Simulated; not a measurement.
Gas-phase electronic energies from the program, PBE0-D4/def2-TZVP geometries. CCSD(T)/CBS is the MP2 limit (def2-TZVPP, def2-QZVPP) plus CCSD(T) − MP2 in def2-TZVPP, frozen cores. DFT in def2-TZVPP. For Mg outer-core shells are correlated without core-valence functions, which leaves a few kJ/mol of doubt a bond. One conformer a species, not always the lowest.

Reaction (formal exchange of groups at a Mg–H bond): `[MgH][Cl]` + `OCCO[SiH3]` → `[SiH3][O][Mg][Cl]` + `CCO`

```json
{"species": "`[MgH][Cl]`", "PBE energy (Eh)": "-660.63122"}
{"species": "`OCCO[SiH3]`", "PBE energy (Eh)": "-520.66089"}
{"species": "`[SiH3][O][Mg][Cl]`", "PBE energy (Eh)": "-1026.46529"}
{"species": "`CCO`", "PBE energy (Eh)": "-154.90823"}
```

Question: Work out ΔE.

Answer: ΔE = (-1026.46529) + (-154.90823) − (-660.63122) − (-520.66089) = -0.08141 Eh = -2.22 eV. CCSD(T)/CBS gives -2.43 eV.

Largest T1 diagnostic among the species: 0.011.

From PBE to PBE0 (25 % exact exchange), in def2-TZVPP and without D4, ΔE moves by −0.04 eV. The D4 term adds +0.07 eV with B3LYP and +0.04 eV with PBE0; it sums over pairs of atoms, weighted by their polarisabilities, and B3LYP, whose exchange is more repulsive, gets the larger term.

B3LYP here is the variant with VWN-RPA as its local correlation; programs differ in this.

Wall times of runs on species here (3 to 13 atoms): PBE0-D4/def2-TZVPP single point (4 runs), 0.4 to 5.5 s each; PBE0-D4/def2-TZVP relaxation (4 runs), 1.7 to 48 s each; MP2/def2-QZVPP single point (3 runs), 15 to 36 s each; CCSD(T)/def2-TZVPP single point (4 runs), 0.9 s to 4.6 min each. They ran on 2 to 4 threads of Arm Neoverse V1 (where recorded). Some hosts were shared, so the times are rough. The program was a development build.
